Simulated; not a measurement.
Reaction (substitution at a C–Ga bond): `C[CH](C)[GaH2]` + `[NH2][Al]([F])[F]` → `CC(C)[NH][Al]([F])[F]` + `[GaH3]`

Isolated molecules relaxed with PBE0-D4/def2-TZVP; ΔE leaves out vibrations. CBS: MP2 limit from def2 TZ/QZ plus the TZ coupled-cluster correction, frozen cores. DFT in def2-TZVPP. For Ga outer-core shells are correlated without core-valence functions, which leaves a few kJ/mol of doubt a bond. Scalar relativity is left out up to krypton. One conformer a species, not always the lowest.

| level | ΔE (kJ/mol) |
| --- | --- |
| PBE0-D4 | 36.6 |
| r2SCAN | 36.9 |

Problem. What does CCSD(T)/CBS give? (An estimate is asked.)

Solution. The calculation gave: +45.3 kJ/mol. The listed levels differ from it by -8.7, -8.4 kJ/mol.

Largest T1 diagnostic among the species: 0.013.

In def2-TZVPP, CCSD(T) changes the Hartree–Fock value by +8.4 kJ/mol (the triples alone add +0.1 kJ/mol) and MP2 changes it by +14.1 kJ/mol. The D4 term adds −3.3 kJ/mol with B3LYP and −2.1 kJ/mol with PBE0; it sums over pairs of atoms, weighted by their polarisabilities, and B3LYP, whose exchange is more repulsive, gets the larger term.

B3LYP here is the variant with VWN-RPA as its local correlation; programs differ in this.

CCSD(T)/CBS has its own doubt, a few kJ/mol and more with outer-core shells, so smaller differences from it don't rank the levels.

Wall times of runs on species here (4 to 15 atoms): PBE0-D4/def2-TZVPP single point (4 runs), 0.75 to 3 s each on 2 to 4 threads, plus one NVIDIA H100 GPU for one of the runs; PBE0-D4/def2-TZVP vibrational analysis (3 runs), 14 s to 2.5 min each on 2 to 4 threads. They ran on various AMD EPYC and Arm Neoverse processors (where recorded). Some hosts and some GPUs were shared with other jobs. The program was a development build.
